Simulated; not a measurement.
Results of a calculation; reference values are marked as such.
Species: No I. Configuration: [Rn] 5f14 7s2 (the NIST ground configuration). Code: a radial shooting solver on a logarithmic mesh with Libxc functionals. Model: Dirac Kohn-Sham, LDA (Slater exchange, VWN5 correlation), spin-unpolarised, spherical densities, finite nucleus; Fermi nuclear charge, rms radius 5.9 fm (estimated from 0.836 A^(1/3) + 0.57 fm).

Normalised radial functions P(r) = r R(r) (large component), r in bohr:

```
   r/bohr * 6p1/2, o 5f5/2, + 7p3/2 (the largest magnitude, 1.06, reaches the edge; | marks zero, & curves that meet)
0.0005825                             &
0.0006946                             &
0.0008216                             &
0.0009719                             &*
  0.00115                             &*
 0.001371                             &*
 0.001622                             &*
 0.001918                             &*
 0.002269                             &*
 0.002706                             &*
 0.003201                             &*
 0.003787                             & *
  0.00448                             & *
 0.005342                             & *
 0.006319                             &  *
 0.007475                             &  *
 0.008842                             &  *
  0.01054                             &   *
  0.01247                             o+  *
  0.01475                             o+   *
  0.01745                             o+   *
  0.02081                             o+   *
  0.02462                             o+   *
  0.02912                             o+  *
  0.03445                             o+ *
  0.04108                             |&
   0.0486                           * +o
  0.05749                         *   + o
    0.068                       *    +|  o
  0.08109                      *     +|    o
  0.09592                       *    +|      o
   0.1135                          * +|        o
   0.1342                            +|*         o
   0.1601                             +     *       o
   0.1893                             |+       *     o
    0.224                             | +      *    o
   0.2649                             |+   *     o
   0.3159                           * |+   o
   0.3737                   *      o +|
   0.4421               *  o        + |
    0.523          o      *         + |
   0.6236    o                    * + |
   0.7377  o                          +      *
   0.8727  o                          | +               *
    1.032     o                       |  +                    *
    1.231         o                   |   +                     *
    1.456              o              |   +                  *
    1.723                  o          | +               *
    2.038                     o       +           *
     2.43                        o +  |      *
    2.874                        + o  |   *
      3.4                     +     o | *
    4.022                   +        o|*
    4.796                  +         o*
    5.673                  +          &
    6.711                   +         &
    7.939                     +       &
    9.467                       +     &
     11.2                         +   &
    13.25                          +  &
    15.67                            +&
    18.69                            +&
     22.1                             &
```

6p1/2: eigenvalue -38.947 eV, 4 radial nodes at r = 0.0434, 0.130, 0.300, 0.661 bohr, <r> = 1.35 bohr, 90 % of the charge inside 1.96 bohr. 5f5/2: eigenvalue -7.154 eV, 1 radial node at r = 0.354 bohr, <r> = 1.04 bohr, 90 % of the charge inside 1.68 bohr. 7p3/2 (empty): eigenvalue -0.714 eV, 5 radial nodes at r = 0.0547, 0.153, 0.344, 0.752, 2.06 bohr, <r> = 6.52 bohr, 90 % of the charge inside 9.98 bohr.

Run time: the calculation behind this took 0.19 s (wall time) on one thread (processor not recorded).
